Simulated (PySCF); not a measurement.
Peak assignment

Geometry:
```
atom   x (Å)   y (Å)   z (Å)
  W1  -0.035  -0.004   0.001
  C2  -0.058  -0.013   2.053
  S3  -0.059  -0.019   3.600
  C4  -0.014   0.008  -2.052
  S5   0.024   0.021  -3.599
  C6   1.991  -0.002   0.022
  S7   3.538   0.000   0.045
  C8  -2.149  -0.010  -0.020
  O9  -3.288  -0.014  -0.033
 C10  -0.008   2.077   0.010
 O11   0.029   3.216   0.015
 C12   0.005  -2.086  -0.008
 O13   0.053  -3.225  -0.011
```

PySCF 2.14 calculation with B3LYP/pcSseg-1 (def2-TZVP on W) with gauge-including orbitals and coordinates at the PBE0-D3(BJ)/def2-SVP level; no solvent, scalar relativity only through the core potential, one conformer, averaged over atoms made equivalent by symmetry, fast rotation or ring inversion.

Referencing at the same level of theory: ¹³C (σref 179.24) vs TMS.

**Question.** Assign these signals to the numbered atoms. ¹³C{¹H} NMR (computed): δ 341.9, 337.9, 212.7, 212.0.

**Answer.** 
341.9 → C2/C4, carbon bonded to S, W
337.9 → C6, carbon bonded to S, W
212.7 → C10/C12, carbon bonded to O, W
212.0 → C8, carbon bonded to O, W

C10/C12 and C8 lie closer than the usual error of such a calculation, so a measured spectrum could show them in the other order.

W is described by an effective core potential, so it has no shielding of its own here; spin–orbit effects on the atoms bonded to it, which can be large, are absent, and the values of these neighbours are rough. Shifts are as computed, not scaled to solution data. Of 1211 compounds with measured shifts, 218 miss one by over three times the rms of a fit or turn the order of signals round; such compounds aren't used in these exercises.

Time and hardware: the B3LYP/pcSseg-1 W:def2-TZVP NMR shielding run behind this (13 atoms in its input) needed 79 s on one thread of Arm Neoverse V1, with a peak memory of 1.6 GiB. The host was shared with other jobs.
